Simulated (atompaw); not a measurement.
**Cutoff test, thorium (Th), PAW (atompaw)**

```
Element                 : thorium (Th)
Generator               : atompaw 4.2.0.5
Type                    : PAW
Functional              : PBE
Relativity              : scalar-relativistic
Frozen core             : [Xe] 4f14 5d10
Valence charge          : 12
Reference configuration : 5f0 6s2 6p6 6d3 7s1 7p0
Partial waves           : 6s (bound): rc 2.45 bohr; 7s (bound): rc 2.20 bohr; 6p (bound): rc 2.80 bohr; 7p (bound, empty): rc 2.80 bohr; 6d (bound): rc 2.80 bohr; 6d channel at 2 Ry: rc 2.80 bohr; 5f (bound, empty): rc 1.90 bohr; 5f channel at 4.95 Ry: rc 2.80 bohr
Local potential         : vpsmatchnc scheme with l = 4 at 1 Ry, radius 2.55 bohr
Core correction         : smooth core density matched at 1.90 bohr
Augmentation charge     : gaussian compensation charge, radius 2.35 bohr; PAW radius 2.80 bohr; waves and projectors: custom polynom2 7 10 vanderbiltortho
```

The pseudo-atom Hamiltonian at the reference potential is diagonalised in spherical Bessel functions j_l(qr) that vanish at 20 bohr, with q² up to the cutoff. All-electron valence levels (Ry): 6s -3.2964, 7s -0.2959, 6p -1.6467, 7p -0.0793, 6d -0.1850, 5f -0.2082.

Problem. How do the lowest levels (Ry) of each channel move with the cutoff, and are there ghosts?

Solution.

```csv
cutoff (Ry),s #1,s #2,s #3,s #4,p #1,p #2,p #3,p #4,d #1,d #2,f #1,f #2,Σ f·Δε (mRy)
8,-3.2786,-0.3002,-0.0018,0.1149,-1.6134,-0.0765,0.0514,0.1881,-0.1650,0.0478,0.0922,0.2041,300.0
10,-3.2885,-0.7832,-0.2808,0.0012,-1.6345,-0.0781,0.0508,0.1872,-0.1754,0.0470,0.0922,0.2041,132.9
15,-3.8606,-3.2807,-0.2955,-0.0007,-1.6425,-0.0790,0.0505,0.1867,-0.1834,0.0463,-0.0303,0.0926,62.1
18,-4.8659,-3.2931,-0.2959,-0.0008,-1.6435,-0.0790,0.0504,0.1867,-0.1836,0.0463,-0.1480,0.0925,30.4
25,-5.4369,-3.2957,-0.2959,-0.0008,-1.6458,-0.2078,-0.0789,0.0505,-0.1845,0.0463,-0.2053,0.0925,8.5
30,-5.6045,-3.2958,-0.2959,-0.0008,-1.6460,-0.7930,-0.0792,0.0504,-0.1847,0.0463,-0.2059,0.0924,6.8
35,-5.6828,-3.2961,-0.2959,-0.0008,-1.6464,-1.1299,-0.0792,0.0503,-0.1848,0.0463,-0.2064,0.0924,3.3
45,-5.7395,-3.2962,-0.2959,-0.0008,-1.6465,-1.4242,-0.0792,0.0503,-0.1849,0.0462,-0.2069,0.0924,1.8
50,-5.7543,-3.2963,-0.2959,-0.0008,-1.6466,-1.4762,-0.0793,0.0503,-0.1850,0.0462,-0.2069,0.0924,1.2
60,-5.7619,-3.2963,-0.2959,-0.0008,-1.6466,-1.5159,-0.0793,0.0503,-0.1850,0.0462,-0.2071,0.0924,0.8
70,-5.7635,-3.2963,-0.2959,-0.0008,-1.6467,-1.5244,-0.0793,0.0503,-0.1850,0.0462,-0.2072,0.0924,0.4
400,-5.7640,-3.2964,-0.2959,-0.0008,-1.6467,-1.5290,-0.0793,0.0503,-0.1850,0.0462,-0.2082,0.0924,0.0
```

Result: ghost states, extra bound levels that the all-electron valence spectrum of the same l lacks: s at -78.4 eV, p at -20.8 eV (a true bound ghost makes a file unfit for plane-wave use); 10 mRy is reached at 25 Ry and 1 mRy at 55 Ry.

Cost: the atompaw run behind this took 16 s (wall time) on one thread (processor not recorded).
